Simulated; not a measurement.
C2H6BFSi can be A, `B[Si@@H]1C[C@H]1F`, or B, `FB1CC1[SiH3]`.

Gas-phase electronic energies from the program, PBE0-D4/def2-TZVP geometries. CBS: MP2 limit from def2 TZ/QZ plus the TZ coupled-cluster correction, frozen cores. Functionals use def2-TZVPP. B3LYP here is the variant with VWN-RPA as its local correlation; programs differ in this.

A:

Z-matrix (Å, degrees):
```
Si
C 1 1.905
C 1 1.924 2 45.4
B 1 1.949 2 118.9 3 -97.6
H 1 1.479 2 111.6 3 99.7
H 2 1.086 1 113.4 3 -109.0
H 2 1.084 1 119.4 3 111.0
F 3 1.365 1 118.5 2 108.6
H 3 1.085 1 118.5 2 -111.1
H 4 1.194 1 123.8 2 -160.0
H 4 1.196 1 117.4 2 21.6
```

B:

Z-matrix (Å, degrees):
```
C
B 1 1.509
C 1 1.599 2 58.0
H 1 1.087 2 120.3 3 103.8
H 1 1.087 2 122.4 3 -102.6
F 2 1.309 1 148.6 3 -176.3
Si 3 1.854 1 116.8 2 -112.8
H 3 1.090 1 115.7 2 108.5
H 7 1.489 3 108.6 1 42.8
H 7 1.489 3 111.3 1 -76.0
H 7 1.487 3 111.2 1 162.6
```

**Question.** Which isomer does CCSD(T)/CBS put lower? Give the gap. (An estimate is asked.)

**Answer.** The calculation gave: B, by 59.7 kcal/mol.

**Question.** Give E(B) − E(A) in kcal/mol with B3LYP-D4, B2PLYP, B3LYP, PBE0-D4, ωB97M-V, CCSD(T)/def2-TZVPP, r2SCAN-D4. (An estimate is asked.)

**Answer.** The program gave: B3LYP-D4 -57.9, B2PLYP -59.6, B3LYP -57.7, PBE0-D4 -57.0, ωB97M-V -60.6, CCSD(T)/def2-TZVPP -59.4, r2SCAN-D4 -56.5. None reverses the order clearly.

Largest T1 diagnostic: 0.017.

From PBE to PBE0 (25 % exact exchange), in def2-TZVPP and without D4, E(B) − E(A) moves by −4.1 kcal/mol. In def2-TZVPP, CCSD(T) changes the Hartree–Fock value by +6.4 kcal/mol (the triples alone add +1.6 kcal/mol) and MP2 changes it by +2.9 kcal/mol.

Wall-clock times of runs on species here (11 atoms): PBE0-D4/def2-TZVPP single point (2 runs), 2.4 to 2.7 s each; B3LYP-D4/def2-TZVPP single point (2 runs), 3.8 to 4.5 s each; r2SCAN-D4/def2-TZVPP single point (2 runs), 4.1 to 5 s each; wB97M-V/def2-TZVPP single point (2 runs), 9 to 11 s each; PBE0-D4/def2-TZVP relaxation (2 runs), 21 to 36 s each; CCSD(T)/def2-TZVPP single point (2 runs), 1.7 to 2.3 min each. They ran on 4 threads of Arm Neoverse V1 or Arm Neoverse V2. The hosts were shared with other jobs. The program was a development build.
